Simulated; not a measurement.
A series at Si: from `C[Si](C)(C)F`, ligands are replaced one by one, each step taking up H–F and setting free CH₄; n counts the steps. PBE0-D4/def2-TZVP geometries.

```tsv
n	molecule	HOMO energy, ωB97M-V/def2-TZVPP (eV)
0	`C[Si](C)(C)F`	-10.85
1	`C[Si](C)(F)F`	-11.23
2	`C[Si](F)(F)F`	-12.74
3	`F[Si](F)(F)F`	?
```

Problem. By hand: fit a straight line y = ȳ + b (n − n̄) to the 3 given rows and predict n = 3.

Solution. n̄ = 1.000, ȳ = -11.607; Σ(n − n̄)(y − ȳ) = -1.890, Σ(n − n̄)² = 2.000, so b = -0.945 eV a step. Prediction: -11.607 + (-0.945) × (2.000) = -13.50 eV.

Problem. By hand: compare with the computed value, -15.29 eV, and give the steps along the whole series.

Solution. The line misses by -1.79 eV (computed minus predicted). Steps: -0.38, -1.51, -2.55 eV.

The steps grow at each stage, from -0.38 to -2.55 eV, so the series is curved and an end member is harder to predict than an inner one. The highest orbital can change its character along such a series. The miss is 40.3 % of the series' range.

Wall times of runs on species here (5 to 14 atoms): PBE0-D4/def2-TZVPP single point (4 runs), 0.9 to 3.5 s each; PBE0-D4/def2-TZVP vibrational analysis (4 runs), 24 s to 3.1 min each. They ran on 2 to 4 threads of AMD EPYC 7B13 or Arm Neoverse V2 (where recorded). Some hosts were shared, so the times are rough. The program was a development build.
